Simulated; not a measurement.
All-electron atom: N+ in [He] 2s2 2p2 (the NIST ground configuration). Calculated with a radial shooting solver on a logarithmic mesh with Libxc functionals: Dirac Kohn-Sham, XLYP, spin-unpolarised, spherical densities, finite nucleus; open shells are shared between the two j in proportion to 2j + 1; Fermi nuclear charge, rms radius 2.5582 fm.

Unscreened Slater integrals over Kohn-Sham orbitals (eV). Large and small components are both included.

integral,value
"F0(2p3/2,2p3/2)",19.664
"F2(2p3/2,2p3/2)",8.9246
"F0(2p3/2,2p1/2)",19.673
"G2(2p3/2,2p1/2)",8.9264
"F0(2p3/2,2s1/2)",19.686
"G1(2p3/2,2s1/2)",12.021
"F0(2p3/2,1s1/2)",28.110
"G1(2p3/2,1s1/2)",3.0471
"F0(2p1/2,2p1/2)",19.682
"F0(2p1/2,2s1/2)",19.695
"G1(2p1/2,2s1/2)",12.023
"F0(2p1/2,1s1/2)",28.140
"G1(2p1/2,1s1/2)",3.0530
"F0(2s1/2,2s1/2)",19.849
"F0(2s1/2,1s1/2)",28.125
"G0(2s1/2,1s1/2)",2.1092
"F0(1s1/2,1s1/2)",111.80

The calculation behind this took 0.09 s of wall time on one thread of Arm Neoverse N1. The host was shared with other jobs, which can slow a run.
